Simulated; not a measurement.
Reaction (cleavage of the B–B bond): `CB(F)BCl` + NH₃ → `NBCl` + `CBF`

Computed with an electronic-structure code on PBE0-D4/def2-TZVP structures; ΔE is electronic, products minus reactants. CCSD(T)/CBS is the MP2 limit (def2-TZVPP, def2-QZVPP) plus CCSD(T) − MP2 in def2-TZVPP, frozen cores. This one scheme is used for every species. Functionals use def2-TZVPP. One conformer a species, not always the lowest.

| level | ΔE (kJ/mol) | difference from CCSD(T)/CBS |
| --- | --- | --- |
| r2SCAN-D4 | -166.8 | -4.2 |
| PBE0-D4 | -162.6 | 0.0 |
| r2SCAN0-D4 | -168.7 | -6.1 |
| CAM-B3LYP-D4 | -171.1 | -8.5 |
| B2PLYP | -170.1 | -7.5 |
| r2SCANh | -168.5 | -5.9 |
| LC-ωPBE | -166.6 | -4.0 |
| CCSD/def2-TZVPP | -164.6 | -2.0 |
| HF/def2-QZVPP | -173.2 | -10.6 |
| SCS-MP2/def2-QZVPP | -169.0 | -6.4 |
| CCSD(T)/CBS | -162.6 | 0 |

Question: What do rigid-rotor, harmonic-oscillator terms from PBE0-D4/def2-TZVP frequencies (298.15 K, 1 bar) make of the CCSD(T)/CBS value? (An estimate is asked.)

Answer: The calculation gave: ΔZPE = +4.1 kJ/mol, ΔH = -162.8 kJ/mol, ΔS = -1 J/(mol·K), ΔG = -162.4 kJ/mol.

Largest T1 diagnostic among the species: 0.013.

The D4 term adds +3.0 kJ/mol with B3LYP and +2.0 kJ/mol with PBE0; it sums over pairs of atoms, weighted by their polarisabilities, and B3LYP, whose exchange is more repulsive, gets the larger term. Leaving LDA and LC-ωPBE aside and taking each functional with its dispersion term where it has one, the values, not all of them listed here, spread over 14.6 kJ/mol, from CAM-B3LYP-D4 to revPBE-D4. LDA lies −11.3 kJ/mol from PBE without D4.

B3LYP here is the variant with VWN-RPA as its local correlation; programs differ in this.

CCSD(T)/CBS has its own doubt, a few kJ/mol and more with outer-core shells, so smaller differences from it don't rank the levels.

Wall-clock times of runs on species here (4 to 9 atoms): revPBE-D4/def2-TZVPP single point (4 runs), 0.56 to 3.1 s each; PBE0-D4/def2-TZVPP single point (4 runs), 0.46 to 4.8 s each; B3LYP-D4/def2-TZVPP single point (4 runs), 0.83 to 7.5 s each; r2SCAN-D4/def2-TZVPP single point (4 runs), 1.4 to 8 s each; CCSD(T)/def2-TZVPP single point (4 runs), 1.6 s to 2.9 min each; PBE0-D4/def2-TZVP vibrational analysis (4 runs), 7.5 s to 3.1 min each. They ran on 2 threads of AMD EPYC 7R13 or Arm Neoverse V1 (where recorded). Some hosts were shared, so the times are rough. The program was a development build.
